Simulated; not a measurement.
The geometry is a symmetric top (two equal second moments of its nuclear charge) and had no frequency check at the DFT level, so a distortion to lower symmetry isn't ruled out.

Species: H$_{3}$GeO$_{3}$, SMILES `[OH][Ge]([OH])[OH]` (charge 0, multiplicity 2).

Question: Give a relaxed geometry from B3LYP-D3(BJ)/def2-SVP.

Answer: Several could match; the one computed here: the end point of this relaxation, one of several conformers (outside a Z-matrix the atoms follow the SMILES, hydrogens last).
Cartesian coordinates (Å) in one orientation:
```xyz
7

O     -0.989    -1.073    -0.797
Ge    -0.240    -0.056     0.476
O     -0.300     1.630    -0.133
O      1.495    -0.509     0.520
H     -1.865    -0.750    -1.055
H      0.276     2.223     0.372
H      1.622    -1.464     0.619
```
